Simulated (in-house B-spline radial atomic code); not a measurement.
## RPA correlation on BLYP: the mendelevium ion Md⁸⁺

Configuration [Rn] 5f7, highest spin, mean-field start BLYP. Computed with an all-electron radial atomic-structure program (B-spline basis): all electrons, scalar-relativistic (spin-free one-electron X2C), finite nucleus, each spin shell either full or empty, empty states to l = 9 with an (l + 1/2)⁻⁴ tail; G0W0 by contour deformation at full frequency.

Without the two-electron picture change, the correlation of inner shells comes somewhat too large for so heavy an element.

The highest G0W0 level has too low a weight to be given.

Command:
```bash
python run_gw.py task.json out
```
Settings (radii: box in bohr, nucleus in fm):
```
Z                        101
electrons                93
configuration            [Rn] 5f7
hamiltonian              x2c
method                   b88,lyp
lmax                     9
rms_radius               5.89206
spin_polarised           True
box_radius               7.7
intervals                65
```

Run time, properties included: 11 s on 1 thread of Arm Neoverse V2, on a shared host.

Energies (hartree):

| term | value |
| --- | --- |
| mean-field total | -35648.83234 |
| Hartree-Fock functional on these orbitals | -35636.48573 |
| direct second order | -10.026 |
| second-order exchange | 2.4741 |
| SOSEX correction | 2.3453 |

(1) What is the RPA correlation energy, and what remains with SOSEX?

Results:

(1) RPA gives -8.9223 hartree (-2.61 eV per electron); RPA + SOSEX gives -6.577, and the second-order doubles -7.5514 hartree (no singles). RPA lacks exchange-type terms and so overcorrelates at short range.
